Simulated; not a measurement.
Program: an electronic-structure code.

The input (input.yaml):

```yaml
crystal:
  periodic: [false, false, false]
  atoms:
    - { symbol: Si, position_ang: [-0.236566, 0.046393, 0.149016] }
    - { symbol: O, position_ang: [0.012012, 0.239104, 1.816359] }
    - { symbol: H, position_ang: [-0.557251, 0.521265, 2.514669] }
    - { symbol: H, position_ang: [1.07577, -0.431605, -0.3511] }
    - { symbol: C, position_ang: [-0.850623, 1.633507, -0.662788] }
    - { symbol: H, position_ang: [-1.820992, 1.912834, -0.268564] }
    - { symbol: H, position_ang: [-0.160221, 2.451067, -0.491443] }
    - { symbol: H, position_ang: [-0.957764, 1.48944, -1.731357] }
    - { symbol: O, position_ang: [-1.41974, -1.124134, -0.148916] }
    - { symbol: C, position_ang: [-1.520144, -2.518685, 0.104683] }
    - { symbol: H, position_ang: [-1.621028, -2.708399, 1.166191] }
    - { symbol: H, position_ang: [-2.396857, -2.883118, -0.40743] }
    - { symbol: H, position_ang: [-0.646896, -3.045368, -0.265122] }
basis:
  gaussian: { orbitals: "6-31G" }
hamiltonian:
  xc: hf
md:
  timestep: 0.5
  n_steps: 25
  ensemble: nve
  temperature: 700.0
  initial_velocities: maxwell_boltzmann
  seed: 521602
  masses: [{ species: Si, mass: 0.0 }]
```

Command:

```bash
$ dft run input.yaml --threads 1 --pin off --max-ram 2048MiB --backend cpu --events-out ev --progress --plain --runs-dir out
```

Q: What does the program answer?

A: The program refused the input.

```
Error: invalid value for `md.masses[].mass`: must be finite and > 0; got 0 u
```

Run time: the run behind this (13 atoms in its input) lasted 0.02 s of wall time on one thread of Intel Xeon Platinum 8488C (Sapphire Rapids). The host was shared, so the time is rough. The program was a development build.
